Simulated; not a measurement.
Species: the bismuth ion Bi9+. Configuration: [Xe] 4f14 5d5.5 6s0.5 (fractional occupations, a model configuration).

Calculated with a radial shooting solver on a logarithmic mesh with Libxc functionals: Dirac Kohn-Sham, PBE, spin-unpolarised, spherical densities, finite nucleus; open shells are shared between the two j in proportion to 2j + 1; Fermi nuclear charge, rms radius 5.5211 fm.

Energy parts (eV):
| part | energy |
|---|---|
| total | -586448.28 |
| kinetic | 685090.34 |
| electron-nucleus | -1475538.77 |
| Hartree | 214701.56 |
| exchange-correlation | -10701.41 |

Orbitals (lengths in bohr, moments of r in powers of bohr; <r^-3> diverges for s and p1/2):
1s1/2: occ. 2; eigenvalue (eV) -90598.44; <r> 0.01580; <r^2> 0.0003465
2s1/2: occ. 2; eigenvalue (eV) -16385.42; <r> 0.06579; <r^2> 0.005190
2p1/2: occ. 2; eigenvalue (eV) -15756.25; <r> 0.05388; <r^2> 0.003643
2p3/2: occ. 4; eigenvalue (eV) -13436.78; <r> 0.06293; <r^-3> 24420; <r^2> 0.004823
3s1/2: occ. 2; eigenvalue (eV) -4064.893; <r> 0.1710; <r^2> 0.03360
3p1/2: occ. 2; eigenvalue (eV) -3778.893; <r> 0.1615; <r^2> 0.03048
3p3/2: occ. 4; eigenvalue (eV) -3259.437; <r> 0.1780; <r^-3> 5796; <r^2> 0.03679
3d3/2: occ. 4; eigenvalue (eV) -2788.167; <r> 0.1545; <r^-3> 1019; <r^2> 0.02801
3d5/2: occ. 6; eigenvalue (eV) -2677.997; <r> 0.1594; <r^-3> 827.2; <r^2> 0.02971
4s1/2: occ. 2; eigenvalue (eV) -1043.738; <r> 0.3768; <r^2> 0.1604
4p1/2: occ. 2; eigenvalue (eV) -918.9911; <r> 0.3775; <r^2> 0.1623
4p3/2: occ. 4; eigenvalue (eV) -790.8073; <r> 0.4120; <r^-3> 1438; <r^2> 0.1929
4d3/2: occ. 4; eigenvalue (eV) -587.2202; <r> 0.4154; <r^-3> 230.5; <r^2> 0.1993
4d5/2: occ. 6; eigenvalue (eV) -563.2546; <r> 0.4264; <r^-3> 182.7; <r^2> 0.2097
4f5/2: occ. 6; eigenvalue (eV) -298.8915; <r> 0.4354; <r^-3> 40.97; <r^2> 0.2256
5s1/2: occ. 2; eigenvalue (eV) -296.1102; <r> 0.8165; <r^2> 0.7446
4f7/2: occ. 8; eigenvalue (eV) -293.3513; <r> 0.4413; <r^-3> 38.79; <r^2> 0.2317
5p1/2: occ. 2; eigenvalue (eV) -251.6759; <r> 0.8605; <r^2> 0.8302
5p3/2: occ. 4; eigenvalue (eV) -225.0113; <r> 0.9354; <r^-3> 299.7; <r^2> 0.9799
5d3/2: occ. 2.2; eigenvalue (eV) -159.4308; <r> 1.072; <r^-3> 38.49; <r^2> 1.298
5d5/2: occ. 3.3; eigenvalue (eV) -155.4700; <r> 1.097; <r^-3> 30.51; <r^2> 1.358
6s1/2: occ. 0.5; eigenvalue (eV) -121.8511; <r> 1.651; <r^2> 3.021

The highest occupied level is 6s1/2 at -121.85 eV. Summed over all electrons, <r^2> = 23.20 bohr^2, which gives a Langevin (diamagnetic) susceptibility term of -18.4 x 10^-6 cm^3/mol. The electron density at the nucleus is 2.969e+06 e/bohr^3.

Cost: the calculation behind this took 0.16 s (wall time) on one thread (processor not recorded).
